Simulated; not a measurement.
The numbers below are computed, except where a source is named.
All-electron atom: Mc in [Rn] 5f14 6d10 7s2 7p3 (a chosen configuration; the ground configuration is not known). Code: a radial shooting solver on a logarithmic mesh with Libxc functionals. Model: Dirac Kohn-Sham, PBEsol, spin-unpolarised, spherical densities, finite nucleus; open shells are shared between the two j in proportion to 2j + 1; Fermi nuclear charge, rms radius 6.1 fm (estimated from 0.836 A^(1/3) + 0.57 fm).

Spin-orbit splittings of the eigenvalues, e(l+1/2) - e(l-1/2), with zeta = 2 splitting/(2l+1) and mean radii in bohr:

| shell | occ. | splitting (eV) | zeta (eV) | <r> j=l-1/2 | <r> j=l+1/2 |
|---|---|---|---|---|---|
| 2p | 6 | 12640 | 8428 | 0.02928 | 0.04325 |
| 3p | 6 | ? | ? | 0.09359 | 0.1185 |
| 3d | 10 | 505.8 | 202.3 | 0.1008 | 0.1074 |
| 4p | 6 | 882.7 | 588.5 | 0.2133 | 0.2584 |
| 4d | 10 | 138.1 | 55.25 | 0.2494 | 0.2612 |
| 4f | 14 | 41.00 | 11.71 | 0.2401 | 0.2455 |
| 5p | 6 | 258.1 | 172.0 | 0.4352 | 0.5224 |
| 5d | 10 | 35.79 | 14.32 | 0.5489 | 0.5741 |
| 5f | 14 | 7.941 | 2.269 | 0.6503 | 0.6656 |
| 6p | 6 | 57.52 | 38.35 | 0.9145 | 1.137 |
| 6d | 10 | 4.942 | 1.977 | 1.419 | 1.522 |
| 7p | 3 | 5.244 | 3.496 | 2.501 | 3.605 |

Estimate the 3p splitting.

Answer. 3071 eV (zeta = 2047 eV).

The calculation behind this took 0.3 s of wall time on one thread (processor not recorded).
